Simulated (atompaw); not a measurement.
**PBEsol PAW (atompaw) dataset for rubidium, scalar-relativistic all-electron reference.**

The input file (atompaw 4.2.0.5):

```
Rb 37
GGA-PBESOL scalarrelativistic loggrid 1500 logderivrange -3 5 201
5 5 4 0 0 0
5 0 0
5 1 0
4 2 1
0 0 0
c
c
c
c
v
c
c
v
v
c
v
2
3.00 2.95 2.55 2.15
y
4.5
n
n
y
4.2
n
custom polynom vanderbiltortho sinc
3 0 ultrasoft
3.00
3.00
1.85
3.00
3.00
3.00
PWSCFOUT
UPFDX 0.0125d0 UPFXMIN -7.d0 UPFZMESH 37.d0
END
```

Command:

```bash
atompaw < Rb.input > Rb.log
```

The program printed (summary file):

```
Completed calculations for Rb (AE)

 Exchange-correlation type: GGA, Perdew-Burke-Ernzerhof modified (PBEsol)

 Radial integration grid is logarithmic
 r0 =   2.3004967E-04 h =   8.5118378E-03   n =      1500 rmax =   8.0000000E+01

 Scalar relativistic calculation

 AEatom converged in 401 iterations
   nz     =  37.00
   delta  =       6.316460138384E-17

 All Electron Orbital energies:
  n  l      occupancy      energy
  1  0      2.0000000E+00 -1.1042782E+03
  2  0      2.0000000E+00 -1.4760489E+02
  3  0      2.0000000E+00 -2.1969221E+01
  4  0      2.0000000E+00 -2.4410072E+00
  5  0      0.0000000E+00 -2.0612012E-01
  2  1      6.0000000E+00 -1.3089308E+02
  3  1      6.0000000E+00 -1.6611025E+01
  4  1      6.0000000E+00 -1.2697907E+00
  5  1      0.0000000E+00 -9.6820614E-02
  3  2      1.0000000E+01 -7.7421730E+00
  4  2      1.0000000E+00 -4.5996578E-02

 Total energy
   Total                    :    -5958.52414677098477

 ---
 Completed calculations for Rb (SC)

 Exchange-correlation type: GGA, Perdew-Burke-Ernzerhof modified (PBEsol)

 Radial integration grid is logarithmic
 r0 =   2.3004967E-04 h =   8.5118378E-03   n =      1500 rmax =   8.0000000E+01

 Scalar relativistic calculation

 SCatom converged in   1 iterations
   nz     =  37.00
   delta  =       2.631242081400E-17

 Valence Electron Orbital energies:
  n  l      occupancy      energy
   5  0      0.0000000E+00 -2.0612012E-01
   4  1      6.0000000E+00 -1.2697907E+00
   5  1      0.0000000E+00 -9.6820618E-02
   4  2      1.0000000E+00 -4.5996578E-02

 Total energy
   Total                    :    -5958.52414677100751
   Valence                  :     -217.61715300827456

 PAW parameters:
       lmax =            2
         rc =    3.0189097798749014
        irc =         1115
   rc_shape =    2.9679479326870677
    rc_vloc =    2.5680772622030954
    rc_core =    2.1660475286304965
   Vloc: Non norm-conserving form with l= 3;e=   0.0000E+00
   Projector type: polynomial pseudization + Vanderbilt ortho.
   Sinc^2 compensation charge shape zeroed at   2.9679E+00

 Number of basis functions     6
 No.   n  nodes  l      Energy         Cp coeff         Occ
  1    5    4    0   -0.2061201E+00  0.2246734E+02  0.0000000E+00
  2  999    5    0    0.4500000E+01  0.2804611E-01  0.0000000E+00
  3    4    2    1   -0.1269791E+01  0.6908171E+00  0.6000000E+01
  4    5    3    1   -0.9682062E-01  0.1857527E+03  0.0000000E+00
  5    4    1    2   -0.4599658E-01  0.7116187E+02  0.1000000E+01
  6  999    2    2    0.4200000E+01 -0.1108614E+00  0.0000000E+00

 Eigenvalues of overlap operator (in the basis of projectors):
    1        1.55669975E-02
    2        6.24185196E-01
    3        9.71124387E-01
    4        9.53090934E+01
    5        1.09342818E+03
    6        1.27115734E+04

 Orbital leakage outside PAW augmentation regions
   orb  is_core?  %out_of_sphere
   1 0    T           0.00
   2 0    T           0.00
   3 0    T           0.00
   4 0    T           1.00
   5 0    F          88.89
   2 1    T           0.00
   3 1    T           0.00
   4 1    F           4.58
   5 1    F          97.92
   3 2    T           0.00
   4 2    F          89.88

 Summary of PAW energies
   Total valence energy     :   -217.61724883213986
   Smooth energy            :      1.61467694252954
   One center               :   -219.23192577466941
   Smooth kinetic           :     13.03186911913970
   Vloc energy              :     -5.57164329886812
   Smooth exch-corr         :     -6.92454474983500
   One-center xc            :   -190.59131670674154
```

Note: ghost state, extra bound levels that the all-electron valence spectrum of the same l lacks: s at -79.7 eV. A true bound ghost makes a file unfit for plane-wave use.

The run took about 1.9 min on one core of a shared server CPU.
